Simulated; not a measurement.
Results of a calculation; reference values are marked as such.
Species: the neon ion Ne+. Configuration: [He] 2s2 2p5. Code: a radial shooting solver on a logarithmic mesh with Libxc functionals. Model: scalar-relativistic Kohn-Sham, PBE, spin-polarised, spherical densities, finite nucleus; open shells are filled with parallel spins first; Fermi nuclear charge, rms radius 3.0055 fm.

Normalised radial functions P(r) = r R(r), r in bohr:

| r | 2s up |
|---|---|
| 0.005566 | 0.0797 |
| 0.006853 | 0.0967 |
| 0.008437 | 0.1171 |
| 0.01039 | 0.1413 |
| 0.01269 | 0.1685 |
| 0.01562 | 0.2011 |
| 0.01923 | 0.2384 |
| 0.02368 | 0.2800 |
| 0.02916 | 0.3252 |
| 0.0359 | 0.3723 |
| 0.0442 | 0.4184 |
| 0.05441 | 0.4593 |
| 0.06646 | 0.4878 |
| 0.08183 | 0.4984 |
| 0.1007 | 0.4798 |
| 0.124 | 0.4211 |
| 0.1527 | 0.3125 |
| 0.188 | 0.1481 |
| 0.2315 | -0.0707 |
| 0.285 | -0.3305 |
| 0.3482 | -0.5947 |
| 0.4286 | -0.8469 |
| 0.5278 | -1.0317 |
| 0.6498 | -1.1110 |
| 0.8 | -1.0686 |
| 0.985 | -0.9185 |
| 1.213 | -0.7010 |
| 1.493 | -0.4693 |
| 1.824 | -0.2775 |
| 2.245 | -0.1358 |
| 2.765 | -0.0540 |
| 3.404 | -0.0166 |

2s up: eigenvalue -56.566 eV, 1 radial node at r = 0.218 bohr, <r> = 0.860 bohr, 90 % of the charge inside 1.37 bohr.

Cost: the run behind this took 0.13 s of wall time on one thread (processor not recorded).
